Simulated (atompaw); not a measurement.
# PBE PAW (atompaw) dataset for Sm, scalar-relativistic all-electron reference.

Sm, PAW, made with atompaw 4.2.0.5 (PBE, scalar-relativistic). Core [Kr] 4d10 4f5, reference 5s2 5p6 5d1 6s2 6p0. Waves: 5s (bound): rc 1.85 bohr; 6s (bound): rc 2.45 bohr; 5p (bound): rc 2.00 bohr; 6p (bound, empty): rc 0.70 bohr; 5d (bound): rc 2.05 bohr; 5d channel at 4.25 Ry: rc 2.45 bohr. Local part: troulliermartins scheme with l = 3 at 0.5 Ry, radius 2.25 bohr. Core correction: smooth core density matched at 2.05 bohr. Augmentation charge: besselshape compensation charge, radius 2.45 bohr; PAW radius 2.45 bohr; waves and projectors: custom polynom vanderbiltortho.

All-electron outer shells of the reference configuration (PBE, scalar-relativistic, ld1.x):

| shell | level (eV) | outermost node (bohr) | outermost maximum (bohr) |
| --- | --- | --- | --- |
| 4d | -135.45 | 0.28 | 0.58 |
| 5s | -46.72 | 0.68 | 1.25 |
| 5p | -26.00 | 0.73 | 1.42 |
| 4f | -7.96 | – | 0.61 |
| 6s | -3.99 | 1.67 | 3.48 |
| 5d | -2.74 | 0.83 | 2.01 |
| 6p | -1.34 | 1.99 | 4.64 |

Question: Does the generator finish with these settings?

Answer: No. atompaw 4.2.0.5 stopped with "atompaw: The overlap operator has at least one negative eigenvalue!": the overlap operator built from these waves and projectors is not positive definite.

Cost: the atompaw run behind this lasted 8.8 s of wall time on one thread (processor not recorded).
